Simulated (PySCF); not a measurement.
C₅H₅NO₂.
Cartesian coordinates in Å at the GFN2-xTB level; atoms count from 1:
```
atom  x, y, z in Å
N1    -3.1977    0.7004   -1.4035
C2    -2.3045    0.8039   -0.6989
C3    -1.1737    0.9130    0.1900
C4    -0.7180   -0.4527    0.5983
C5     0.5068   -0.9475    0.4276
C6     1.6407   -0.2368   -0.1860
O7     1.6588    0.9028   -0.5864
O8     2.7183   -1.0303   -0.2568
H9    -1.4922    1.4758    1.0741
H10   -0.3705    1.4571   -0.3124
H11   -1.4766   -1.0757    1.0565
H12    0.7440   -1.9519    0.7455
H13    3.4602   -0.5577   -0.6659
```

The closed-shell SCF was solved with PySCF and density fitting under several settings on one GFN2-xTB geometry (grid level 2 and gas phase unless stated).

```json
{"settings": "PBE0/pcSseg-1", "basis functions": "161", "SCF cycles": "16", "E (Eh)": "-398.2287", "HOMO (eV)": "-8.48", "LUMO (eV)": "-2.00", "dipole (D)": "4.30"}
{"settings": "PBE0/def2-SVPD", "basis functions": "206", "SCF cycles": "16", "E (Eh)": "-397.9973", "HOMO (eV)": "-8.56", "LUMO (eV)": "-2.10", "dipole (D)": "4.34"}
```

Estimate the rows for these settings: (1) PBE0/6-311+G(2d,p), grid level 1, start guess sap; (2) HSE06/cc-pVDZ, grid level 4, fitting basis def2-qzvpp-jkfit; (3) X3LYP/def2-SVPD, level shift 0.3 Eh.

```json
{"settings": "PBE0/6-311+G(2d,p), grid level 1, start guess sap", "basis functions": "246", "SCF cycles": "19", "E (Eh)": "-398.3884", "HOMO (eV)": "-8.50", "LUMO (eV)": "-2.07", "dipole (D)": "4.38"}
{"settings": "HSE06/cc-pVDZ, grid level 4, fitting basis def2-qzvpp-jkfit", "basis functions": "137", "SCF cycles": "12", "E (Eh)": "-398.3314", "HOMO (eV)": "-7.76", "LUMO (eV)": "-2.11", "dipole (D)": "4.20"}
{"settings": "X3LYP/def2-SVPD, level shift 0.3 Eh", "basis functions": "206", "SCF cycles": "14", "E (Eh)": "-398.2841", "HOMO (eV)": "-8.38", "LUMO (eV)": "-2.22", "dipole (D)": "4.33"}
```

Over all rows, what range does the HOMO–LUMO gap span?

From 5.65 eV (HSE06/cc-pVDZ, grid level 4, fitting basis def2-qzvpp-jkfit) to 6.48 eV (PBE0/pcSseg-1). The functional of the narrowest has 25 % exact exchange at short range alone, that of the widest 25 % exact exchange.

Compare two rows with the functional PBE0: PBE0/pcSseg-1 and PBE0/def2-SVPD. Which energy is lower, and by how much?

PBE0/pcSseg-1 (161 functions) lies 0.2314 Eh or 145 kcal/mol below PBE0/def2-SVPD (206 functions). The smaller set gives the lower energy; the two sets aren't nested, so the variational bound doesn't order them by size.

Whole jobs, the steps after the SCF included, on one thread, Arm Neoverse N1 (aarch64), on a shared host:

```tsv
settings	work after the SCF	wall time	peak memory
PBE0/pcSseg-1	shieldings, charges and field gradients	37 s	0.73 GiB
PBE0/def2-SVPD	6 singlets by full TDDFT, 2 Tamm–Dancoff triplets, polarisability	61 s	0.84 GiB
PBE0/6-311+G(2d,p), grid level 1, start guess sap	shieldings	51 s	0.91 GiB
HSE06/cc-pVDZ, grid level 4, fitting basis def2-qzvpp-jkfit	6 singlets by TDA, 2 Tamm–Dancoff triplets, polarisability	80 s	0.71 GiB
X3LYP/def2-SVPD, level shift 0.3 Eh	spin–spin couplings from 11 perturbed nuclei, spin–dipole term for 1 of them	79 s	0.82 GiB
```

Cycle counts include a coarse-grid stage where the run had one. All basis functions are spherical, in the Pople sets too.

One conformer stands for the species.
